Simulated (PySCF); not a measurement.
Run record: geometry optimisation, `[SnH3][n]1cccn1`.

Method: PBE0-D3(BJ)/def2-SVP geometry optimisation, gas phase, def2 core potentials past Kr (PySCF 2.14.0). Start geometry: GFN2-xTB. The input is one job of a driver script: a line of settings, then coordinates in Å.

Input:
```
{"job": {"xc": "PBE0", "basis": "def2-SVP", "d3": "d3bj", "grid": 1, "maxiter": 30, "shake": 0.01, "kind": "geom"}, "charge": 0, "multiplicity": 1}
Sn     2.241640     0.049810    -0.252440
N      0.200530     0.044710     0.004390
C     -0.662280    -0.007150     1.041930
C     -1.885220    -0.073740     0.548900
C     -1.750540    -0.068990    -0.847280
N     -0.476750     0.016660    -1.152330
H      2.373800     0.879130    -1.680060
H      2.738610    -1.498590    -0.342530
H      2.871740     0.839280     1.090910
H     -0.277710     0.011490     2.068190
H     -2.845410    -0.125760     1.110590
H     -2.488710    -0.095120    -1.599300
```

Output:
```
step   0  E = -441.25631589  max force = 0.088654
step   1  E = -441.26434765  max force = 0.014774
step   2  E = -441.26583443  max force = 0.006084
step   3  E = -441.26569679  max force = 0.007948
step   4  E = -441.26601410  max force = 0.002032
step   5  E = -441.26604294  max force = 0.001893
step   6  E = -441.26609181  max force = 0.001046
step   7  E = -441.26614398  max force = 0.000719
step   8  E = -441.26621022  max force = 0.001091
step   9  E = -441.26630184  max force = 0.000853
step  10  E = -441.26640838  max force = 0.000816
step  11  E = -441.26648674  max force = 0.000791
step  12  E = -441.26650024  max force = 0.001416
step  13  E = -441.26651506  max force = 0.000925
step  14  E = -441.26653376  max force = 0.000351
step  15  E = -441.26653699  max force = 0.000157
optimisation converged
```

Energies in Eh; «max force» is the largest Cartesian gradient component in Eh/bohr.

Q: At which steps does the energy rise by more than 1e-5 Eh?

A: At step 3 (+0.14 mEh).

Q: Give the first gradient maximum in eV/Å.

A: With 1 Eh/bohr = 51.422 eV/Å, 4.559 eV/Å.

In short: final energy -441.26654 Eh after 15 steps; dipole 2.63 D.

Q: Where do the atoms end?

A: 0.307 Å rms from the input after alignment:
```
atom  x, y, z in Å
Sn1    2.6123    0.4617   -0.0919
N2     0.5468    0.4169    0.1330
C3    -0.2701    0.5922    1.2038
C4    -1.5675    0.4344    0.7553
C5    -1.4239    0.1635   -0.6232
N6    -0.1490    0.1551   -0.9843
H7     2.9423    1.6695   -1.2461
H8     3.0753   -1.0982   -0.5948
H9     3.1948    0.8553    1.4672
H10    0.1234    0.8136    2.1947
H11   -2.4835    0.5057    1.3370
H12   -2.2022   -0.0258   -1.3629
```

Hardware: one thread, Arm Neoverse V1 (aarch64), on a shared host. Cost: 2.1 min, 0.54 GiB resident at most.
Labels such as C1 count atoms from 1, the log's own numbers from 0.
